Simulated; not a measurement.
Results of a calculation; reference values are marked as such.
All-electron atom: B III in [He] 2s1 (the NIST ground configuration).

Level of theory: non-relativistic Kohn-Sham, r2SCAN, spin-unpolarised, spherical densities, point nucleus; meta-GGA in the generalised Kohn-Sham scheme; without spin polarisation the odd electron is poorly described (a radial shooting solver on a logarithmic mesh with Libxc functionals).

Energy parts (hartree):
part                     energy
total                 -23.37902
kinetic                23.32151
electron-nucleus      -51.04186
Hartree                 7.56495
exchange-correlation   -3.22362

Orbitals (lengths in bohr, moments of r in powers of bohr):
[
 {"orbital": "1s", "occ.": "2", "eigenvalue (hartree)": "-7.87483", "<r>": "0.3266"},
 {"orbital": "2s", "occ.": "1", "eigenvalue (hartree)": "-1.15290", "<r>": "1.658"},
 {"orbital": "2p", "occ.": "0", "eigenvalue (hartree)": "-0.90440", "<r>": "1.622"}
]

The highest occupied level is 2s at -31.372 eV. The electron density at the nucleus is 71.71 e/bohr^3. Summed over all electrons, <r^2> = 3.504 bohr^2, which gives a Langevin (diamagnetic) susceptibility term of -2.78 x 10^-6 cm^3/mol. Virial ratio -V/T = 2.00247. The density falls to 0.001 e/bohr^3 at r = 2.89 bohr. For comparison, the ionisation energy in NIST's Atomic Spectra Database is 37.931 eV (measured). In exact Kohn-Sham theory the highest level is minus the ionisation energy, but local and semilocal functionals leave it too shallow, through self-interaction and a potential that decays too fast; potentials with the right tail come closer.

The run behind this took 0.06 s (wall time) on one thread (processor not recorded).
